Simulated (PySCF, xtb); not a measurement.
Rh(Cp)(CO)2 (C7H5O2Rh), SMILES [O+]#[C-]->[Rh+]<-[C-]#[O+].c1c[cH-]cc1 (of its parts, which are bonded in the computed structure), neutral, multiplicity 1.

Harmonic wavenumbers (cm⁻¹) from GFN2-xTB (xtb) at its own minimum, in rising order: 15, 64, 83, 92, 228, 264, 287, 300, 395, 451, 497, 538, 549, 558, 567, 764, 775, 786, 789, 814, 843, 850, 1009, 1036, 1059, 1060, 1146, 1205, 1338, 1348, 1378, 1421, 2050, 2108, 3067, 3069, 3086, 3095, 3097.

Task: What does B3LYP-D3(BJ)/def2-SVP run with PySCF give at its own minimum? (An estimate is asked for; the answer gives what the named calculation found.)

Result: 15, 93, 93, 96, 250, 290, 294, 367, 460, 484, 501, 523, 588, 597, 608, 786, 794, 836, 839, 869, 921, 928, 996, 1031, 1061, 1061, 1133, 1279, 1387, 1403, 1441, 1489, 2088, 2142, 3238, 3239, 3250, 3260, 3267. Paired by order, the mean absolute difference is 51 cm⁻¹ and the zero-point energies are 60.2 and 62.9 kcal/mol.
